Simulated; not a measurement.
Program: an electronic-structure code. Geometries: PBE0-D4/def2-TZVP. ΔE: electronic, gas phase. CCSD(T)/CBS is the MP2 limit (def2-TZVPP, def2-QZVPP) plus CCSD(T) − MP2 in def2-TZVPP, frozen cores. This one scheme is used for every species. One conformer a species, not always the lowest.

`O=C(O)O[SiH2][SiH3]` + `C#CN` → `NC#C[SiH3]` + `O=C(O)O[SiH3]`  (formal exchange of groups at the Si–Si bond)

| level | ΔE (kcal/mol) |
| --- | --- |
| CCSD(T)/def2-TZVPP | -11.1 |
| MP2/def2-QZVPP | -13.1 |

Question: What does CCSD(T)/CBS give? (Estimate.)

Answer: Computed: -10.7 kcal/mol. The listed levels differ from it by -0.4, -2.4 kcal/mol.

Largest T1 diagnostic among the species: 0.015.

In def2-TZVPP, CCSD(T) changes the Hartree–Fock value by +3.7 kcal/mol (the triples alone add +0.3 kcal/mol) and MP2 changes it by +1.5 kcal/mol. The D4 term adds +1.5 kcal/mol with B3LYP and +0.8 kcal/mol with PBE0; it sums over pairs of atoms, weighted by their polarisabilities, and B3LYP, whose exchange is more repulsive, gets the larger term.

B3LYP here is the variant with VWN-RPA as its local correlation; programs differ in this.

CCSD(T)/CBS has its own doubt, a few kJ/mol and more with outer-core shells, so smaller differences from it don't rank the levels.

Wall-clock times of runs on species here (6 to 12 atoms): PBE0-D4/def2-TZVPP single point (4 runs), 0.6 to 4 s each on 2 threads, plus one NVIDIA H100 GPU for one of the runs; CCSD(T)/def2-QZVPP single point, 2.9 min on 2 threads. They ran on AMD EPYC 7R13 or Arm Neoverse V1 (where recorded). Some hosts and some GPUs were shared, so the times are rough. The program was a development build.
